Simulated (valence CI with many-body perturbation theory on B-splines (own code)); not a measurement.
**Missing levels of Bh¹⁰²⁺**

Calculated by configuration interaction combined with many-body perturbation theory (CI+MBPT): three valence electrons over a frozen Dirac-Fock core [He], radial functions for each j: 11 s, 11 p, 9 d, 7 f, 5 g, 2 h, 1 i, with the one-electron correlation potential Σ1, the two-electron term Σ2, the three-electron term Σ3, Breit, model QED; selected CI, second order for the rest (own B-spline code, finite nucleus).

The last digits are not significant, and no measured levels were compared; by estimate large intervals hold to a few tenths of a per cent, small ones and those within an open d or f shell to about a per cent.

```
                     Level  E (Ry)
        (2s^2 2p1/2) J=1/2     0.0
        (2s 2p1/2^2) J=1/2    37.6
        (2s^2 2p3/2) J=3/2   652.8
(2s 2p1/2 2p3/2) J=3/2 [a]   678.1
    (2s 2p1/2 2p3/2) J=5/2       ?
(2s 2p1/2 2p3/2) J=3/2 [b]       ?
    (2s 2p1/2 2p3/2) J=1/2   691.5
     (2p1/2^2 2p3/2) J=3/2   729.1
        (2s 2p3/2^2) J=5/2       ?
        (2s 2p3/2^2) J=1/2  1347.0
        (2s 2p3/2^2) J=3/2  1347.1
     (2p1/2 2p3/2^2) J=3/2  1374.9
     (2p1/2 2p3/2^2) J=5/2  1375.9
     (2p1/2 2p3/2^2) J=1/2  1383.9
           (2s^2 3s) J=1/2  1992.0
        (2s^2 3p1/2) J=1/2       ?
   (2s 2p1/2 3s) J=1/2 [a]  2015.9
       (2s 2p1/2 3s) J=3/2       ?
   (2s 2p1/2 3s) J=1/2 [b]  2023.4
(2s 2p1/2 3p1/2) J=1/2 [a]       ?
```

Levels are named by their leading jj configuration (3d3/2^4 stands for four electrons in 3d with j = 3/2), which in mixed levels can hold well under half, so a name can repeat and another be missing. Letters in brackets count levels of one name in rising energy.

Problem. The levels stand in rising order. What does the calculation give for the missing energies?

Solution. (2s 2p1/2 2p3/2) J=5/2 680.9; (2s 2p1/2 2p3/2) J=3/2 [b] 691.2; (2s 2p3/2^2) J=5/2 1332.9; (2s^2 3p1/2) J=1/2 2003.3; (2s 2p1/2 3s) J=3/2 2018.2; (2s 2p1/2 3p1/2) J=1/2 [a] 2025.0.

Timing: the calculation behind this took 2 min of wall time on one thread of Arm Neoverse V1. The host was shared with other jobs, which can slow a run.
